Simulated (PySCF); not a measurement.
# Ionisation energy of Ds⁹³⁺ by level of theory

Ds⁹³⁺ [Ne] 3s2 3p5 (2P) → Ds⁹⁴⁺ [Ne] 3s2 3p4 (3P), as a difference of total energies. Calculation: PySCF 2.14, in an even-tempered Gaussian basis (16 s from 39 bohr⁻², ratio 2.5; 10 p from 51 bohr⁻², ratio 2.5; 4 d from 200 bohr⁻², ratio 2.7; 4 f from 290 bohr⁻², ratio 2.7); the non-relativistic Hamiltonian (point nucleus). Correlated levels: outer shells: 1s2 frozen; virtual orbitals above 40 to 60 times the deepest correlated orbital energy dropped. The calculations carry no spin-orbit coupling.

```csv
method,ionisation energy (eV)
UHF,14449.3
MP2 (outer shells),14450.2
SCS-MP2 (outer shells),14450.1
CCSD (outer shells),14450.1
CCSD(T) (outer shells),14450.1
```

Spin-orbit coupling is strong in these open shells (close to jj coupling). The scalar numbers leave it out and a first-order estimate fails, so it can dominate the gap to the real levels.

All relativistic terms are absent from these numbers, so their closeness to the reference says little about the methods.

For comparison: 15000 ± 400 eV (theoretical estimate listed by NIST; NIST Atomic Spectra Database, ionization energies).
